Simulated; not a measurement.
Calculated with an electronic-structure code (gas phase, PBE0-D4/def2-TZVP geometries, no zero-point term in ΔE). CCSD(T)/CBS is the MP2 limit (def2-TZVPP, def2-QZVPP) plus CCSD(T) − MP2 in def2-TZVPP, frozen cores. This one scheme is used for every species. DFT in def2-TZVPP. B3LYP here is the variant with VWN-RPA as its local correlation; programs differ in this. One conformer a species, not always the lowest.

`[CH3][AlH][B](C)F` + `C#CO` → `C#C[O][AlH][CH3]` + `CBF`  (cleavage of the Al–B bond)

`[CH3][AlH][B](C)F`:

```xyz
12

C    -2.084   -0.526   -1.072
Al   -0.160   -0.833   -0.862
B     1.182    0.614    0.039
C     1.546    0.717    1.558
F     1.739    1.524   -0.773
H    -2.420    0.451   -0.719
H    -2.652   -1.293   -0.534
H    -2.371   -0.620   -2.126
H     0.410   -2.240   -1.366
H     2.348    1.430    1.769
H     1.812   -0.259    1.976
H     0.651    1.035    2.110
```

`C#CO`:

```xyz
5

C    -0.038   -0.047   -1.111
C     0.053    0.153    0.066
O     0.177    0.442    1.329
H    -0.122   -0.231   -2.154
H    -0.070   -0.317    1.870
```

`C#C[O][AlH][CH3]`:

Cartesian coordinates in Å:
```
C -0.250 -0.888 -2.599
C 0.493 -0.450 -1.762
O 1.301 0.015 -0.883
Al 1.045 0.481 0.764
C -0.737 0.309 1.496
H -0.896 -1.274 -3.347
H 2.368 1.000 1.440
H -1.095 -0.720 1.399
H -1.442 0.936 0.941
H -0.788 0.591 2.550
```

`CBF`:

```xyz
7

C    -0.203    0.657   -0.025
B     0.261   -0.825    0.025
F    -0.214   -1.650    0.948
H    -0.922    0.923    0.752
H    -0.641    0.873   -1.006
H     0.667    1.319    0.052
H     1.052   -1.297   -0.746
```

(1) Is it downhill or uphill in electronic energy at CCSD(T)/CBS, and by how much? (An estimate is asked.)

(2) What do these levels give: r2SCAN-D4, B3LYP-D4, ωB97X-V, PBE, CCSD/def2-TZVPP, MP2/def2-QZVPP? (An estimate is asked.)

Largest T1 diagnostic among the species: 0.013.

Results:

(1) Computed: Downhill: ΔE = -50.3 kcal/mol.

(2) The program gave: r2SCAN-D4 -50.9, B3LYP-D4 -51.0, ωB97X-V -49.6, PBE -45.9, CCSD/def2-TZVPP -50.6, MP2/def2-QZVPP -53.3 kcal/mol.

From PBE to PBE0 (25 % exact exchange), in def2-TZVPP and without D4, ΔE moves by −1.4 kcal/mol. In def2-TZVPP, CCSD(T) changes the Hartree–Fock value by +3.8 kcal/mol (the triples alone add +0.4 kcal/mol) and MP2 changes it by +1.0 kcal/mol.

Wall times of runs on species here (5 to 12 atoms): PBE0-D4/def2-TZVPP single point (4 runs), 0.45 to 4.3 s each; r2SCAN-D4/def2-TZVPP single point (4 runs), 1 to 7.5 s each; wB97X-V/def2-TZVPP single point (4 runs), 1.1 to 12 s each; MP2/def2-QZVPP single point (2 runs), 19 to 32 s each; PBE0-D4/def2-TZVP relaxation (4 runs), 3.5 s to 3.7 min each; CCSD(T)/def2-TZVPP single point (4 runs), 2.7 s to 9.4 min each. They ran on 2 to 4 threads of various AMD EPYC and Arm Neoverse processors. The hosts were shared, and the program was a development build.
